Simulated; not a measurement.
Results of a calculation; reference values are marked as such.
Charge is removed step by step from the 6d5/2 level of Fl, starting from [Rn] 5f14 6d(3/2: 4, 5/2: 6) 7s2 7p2. Code: a radial shooting solver on a logarithmic mesh with Libxc functionals. Model: Dirac Kohn-Sham, PBE, spin-unpolarised, spherical densities, finite nucleus; open shells fill j = l - 1/2 first; Fermi nuclear charge, rms radius 6.1 fm (estimated from 0.836 A^(1/3) + 0.57 fm).

removed (e)  E - E(0) (eV)  eigenvalue (eV)  E minus straight line (eV)
0                    0.000          -12.787                       0.000
0.125                1.678          -14.062                      -0.585
0.25                 3.517          -15.365                      -1.008
0.375                5.520          -16.692                      -1.267
0.5                  7.691          -18.042                      -1.359
0.625               10.031          -19.413                      -1.281
0.75                12.545          -20.804                      -1.030
0.875               15.233          -22.214                      -0.604
1                   18.099          -23.642                       0.000

Removing the whole electron costs 18.099 eV by Delta-SCF, against 12.787 eV from minus the eigenvalue at the starting occupation. Slater's transition state (half an electron removed) gives 18.042 eV. Integrating minus the eigenvalue over the occupation (Janak's theorem) gives 18.099 eV. The mean slope of the eigenvalue, de/dn, is 10.9 eV per electron.

Timing: 9 timed runs behind this took 0.23 to 0.24 s of wall time each (median 0.24 s), on one thread (processor not recorded).
